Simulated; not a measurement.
A search over several starts for the lowest SCF solution of C₂H₄CuNS⁺, that is Cu(NCMe)(SH) with one electron fewer at the given spin, in a small basis.

```yaml
crystal:
  periodic: [false, false, false]
  atoms:
    - {symbol: Cu, position_ang: [0.119771, 0.050387, -2.155866]}
    - {symbol: N, position_ang: [0.117778, 0.052095, -0.331375]}
    - {symbol: C, position_ang: [0.120641, 0.056169, 0.842337]}
    - {symbol: C, position_ang: [0.130459, 0.065573, 2.292500]}
    - {symbol: H, position_ang: [1.036363, 0.586079, 2.664458]}
    - {symbol: H, position_ang: [0.132052, -0.970083, 2.689844]}
    - {symbol: H, position_ang: [-0.763326, 0.592704, 2.684489]}
    - {symbol: S, position_ang: [0.170457, 0.072477, -4.297006]}
    - {symbol: H, position_ang: [-1.064186, -0.505391, -4.389383]}
basis:
  gaussian: {orbitals: def2-SVP}
total_charge: 1
magnetization: {spin_polarized: true, initial_magnetization: 1}
hamiltonian: {xc: pbe0, dispersion: d4}
output: {orbitals: {seedname: orbitals}}
```

```sh
$ dft run in.yaml --threads 4 --pin off --events-out ev --progress --plain --max-ram 3916MiB
```

Output, abridged:

```
Functional definition: PBE0
1149 factors; integrals over basis functions are off by at most 1.3e-3 eV
mean field evaluation 1: about -59054.5568 eV, gradient 6.8e1 eV
mean field evaluation 2: about -58110.1093 eV, gradient 3.2e2 eV
mean field evaluation 4: about -59066.5191 eV, gradient 3.4e1 eV
mean field evaluation 8: about -59071.7156 eV, gradient 1.2e0 eV
mean field evaluation 16: about -59071.9647 eV, gradient 2.9e-3 eV
mean field -59071.96466513 eV, -2170.8546610279 hartree, gradient 2.8e-5 eV, S^2 0.754610; 2 other end points of the search recorded, 0 dependent functions left out
reference -59071.96471405 eV, -2170.8546628256 hartree; 34, 33 occupied and 77, 78 virtual orbitals, 1149 factors
Total energy: -59072.10013163 eV, -2170.8596393298 hartree
```

It took 3.2 s on 4 threads of Arm Neoverse V2 on a shared host.
